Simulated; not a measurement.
Relaxation of a periodic cell of 19 atoms, FeB$_{9}$N$_{9}$ (surface hBN monolayer, adsorbate Fe), to a largest force component of 0.03 eV/Å in at most 60 steps.

Computed with an electronic-structure code, DFT PBE, scalar-relativistic, plane waves, PAW. Settings: cutoff 420 eV, k mesh 2x2x1, gaussian smearing 0.02 eV, spin collinear.

```xyz
19
Lattice="7.5300 0.0000 0.0000 -3.7650 6.5212 0.0000 0.0000 0.0000 12.0000" Properties=species:S:1:pos:R:3
B 0.000 0.000 1.000
N 1.255 0.725 1.000
B -1.255 2.174 1.000
N 0.000 2.898 1.000
B -2.510 4.347 1.000
N -1.255 5.072 1.000
B 2.510 0.000 1.000
N 3.765 0.725 1.000
B 1.255 2.174 1.000
N 2.510 2.898 1.000
B 0.000 4.347 1.000
N 1.255 5.072 1.000
B 5.020 0.000 1.000
N 6.275 0.725 1.000
B 3.765 2.174 1.000
N 5.020 2.898 1.000
B 2.510 4.347 1.000
N 3.765 5.072 1.000
Fe -0.076 0.900 3.030
```

Task: Where does it end, and by what steps?

Result: The run converged. The force dipped under the threshold on the way, but the program's further checks kept it going. No Hubbard correction was used and the magnetic state wasn't searched. Limits of this set-up: coarse k mesh, slab without dipole correction, a typed lattice constant that wasn't relaxed here. After 20 steps the energy has fallen by 0.068 eV; Fe19 moved furthest, 0.67 Å.

| step | energy less start (eV) | largest force component (eV/Å) | accepted |
| --- | --- | --- | --- |
| 0 | 0.0000 | 0.562 | yes |
| 1 | -0.0289 | 0.244 | yes |
| 2 | -0.0349 | 0.040 | yes |
| 3 | -0.0432 | 0.155 | yes |
| 4 | -0.0496 | 0.162 | yes |
| 5 | -0.0521 | 0.058 | yes |
| 6 | -0.0554 | 0.033 | yes |
| 7 | -0.0568 | 0.047 | yes |
| 8 | -0.0560 | 0.091 | no |
| 9 | -0.0572 | 0.006 | yes |
| 10 | -0.0573 | 0.013 | yes |
| 11 | -0.0575 | 0.029 | yes |
| 12 | -0.0579 | 0.042 | yes |
| 13 | -0.0587 | 0.059 | yes |
| 14 | -0.0601 | 0.070 | yes |
| 15 | -0.0614 | 0.055 | yes |
| 16 | -0.0634 | 0.089 | yes |
| 17 | -0.0645 | 0.127 | yes |
| 18 | -0.0601 | 0.181 | no |
| 19 | -0.0679 | 0.031 | yes |
| 20 | -0.0681 | 0.017 | yes |

```xyz
19
Lattice="7.5300 0.0000 0.0000 -3.7650 6.5212 0.0000 0.0000 0.0000 12.0000" Properties=species:S:1:pos:R:3
B 0.040 0.009 1.102
N 1.295 0.745 1.000
B -1.226 2.203 0.976
N 0.034 2.916 0.979
B -2.479 4.363 0.986
N -1.223 5.088 0.992
B 2.543 0.016 0.987
N 3.796 0.741 0.975
B 1.292 2.190 0.977
N 2.543 2.913 0.954
B 0.032 4.366 0.982
N 1.287 5.086 0.981
B 5.042 0.011 1.003
N 6.300 0.748 1.011
B 3.796 2.189 0.963
N 5.050 2.916 0.962
B 2.543 4.359 0.977
N 3.796 5.077 1.008
Fe -0.651 0.613 3.215
```

Whether the end is a true minimum wasn't checked by a vibrational analysis.

Time of the run: 2.9 min on 2 threads of Intel(R) Xeon(R) 6975P-C (Granite Rapids), with other jobs on the host, peak memory 1.1 GiB.
